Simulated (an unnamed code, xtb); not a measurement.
PBE against PBE0 for CH9NSi2 (SMILES [SiH3]CN[SiH3]), multiplicity 1. Each level is taken at its own relaxed geometries (xtb for GFN2-xTB; the unnamed code for the rest; where no basis is named, def2-TZVP; DFT functionals carry a dispersion term only where D3 is named).

The structure compared is the lowest at PBE0 among those that both levels reach and that pass the checks made (modes over 15 cm⁻¹, clear bonding, no singlet with degenerate open orbitals and, where defined, T1 under 0.022 for singlets or 0.03 for open shells and <S²> within 0.1 of the pure value). Its geometry at PBE:

```xyz
13

Si    -2.1934    -0.0871    -0.1106
C     -0.4545     0.4463     0.4390
N      0.5689    -0.0642    -0.4772
Si     2.2247    -0.2743    -0.0020
H     -3.2410     0.5770     0.7288
H     -2.3444    -1.5710    -0.0169
H     -2.3913     0.3232    -1.5388
H     -0.2785     0.0191     1.4415
H     -0.4234     1.5468     0.5710
H      0.3893     0.1618    -1.4528
H      2.9390     0.9881     0.4002
H      2.2607    -1.1883     1.1826
H      2.9440    -0.8774    -1.1649
```
Charge 0, spin multiplicity 1.

```tsv
quantity	GFN2-xTB	PBE	PBE0
[SiH3]CN[SiH3] (C1) above [SiH3]CN[SiH3] (C1) [another conformation, Si–C–N–Si torsions 44° against 156°] (kcal/mol)	1.0	1.5	___
mean C–H bond (Å)	1.096	1.106	___
mean C–Si bond (Å)	1.906	1.900	___
mean N–C bond (Å)	1.451	1.465	___
mean N–H bond (Å)	1.008	1.017	___
mean N–Si bond (Å)	1.717	1.735	___
mean Si–H bond (Å)	1.465	1.498	___
highest mode (cm⁻¹)	3448	3493	___
harmonic zero-point energy (kcal/mol)	56.77	56.96	58.81
```

### Question
Estimate the withheld PBE0 values from the levels shown.

### Answer

- [SiH3]CN[SiH3] (C1) above [SiH3]CN[SiH3] (C1) [another conformation, Si–C–N–Si torsions 44° against 156°] (kcal/mol), PBE0: 1.4
- mean C–H bond (Å), PBE0: 1.099
- mean C–Si bond (Å), PBE0: 1.887
- mean N–C bond (Å), PBE0: 1.454
- mean N–H bond (Å), PBE0: 1.008
- mean N–Si bond (Å), PBE0: 1.720
- mean Si–H bond (Å), PBE0: 1.489
- highest mode (cm⁻¹), PBE0: 3619

PBE − PBE0: [SiH3]CN[SiH3] (C1) above [SiH3]CN[SiH3] (C1) [another conformation, Si–C–N–Si torsions 44° against 156°] (kcal/mol) +0.1; mean C–H bond (Å) +0.008; mean C–Si bond (Å) +0.013; mean N–C bond (Å) +0.011; mean N–H bond (Å) +0.009; mean N–Si bond (Å) +0.015; mean Si–H bond (Å) +0.009; highest mode (cm⁻¹) -125; harmonic zero-point energy (kcal/mol) -1.85.

Energy differences are electronic, without zero-point terms. The ab initio and DFT runs are restricted. Only some starts were tried; other isomers or loose complexes may lie lower. Modes are matched by rank, not by symmetry. 

PBE0 is itself an approximate functional, so these are differences between two approximations. Differences are taken before rounding.
Bonds are judged by distance (1.2 times the sum of covalent radii, 1.32 for bridging hydrogen, 1.5 where pieces are held stiffly; atoms across a flat four-ring of two O, N, S or halogen bridges, and doubly bridged s-block atoms, are not joined).
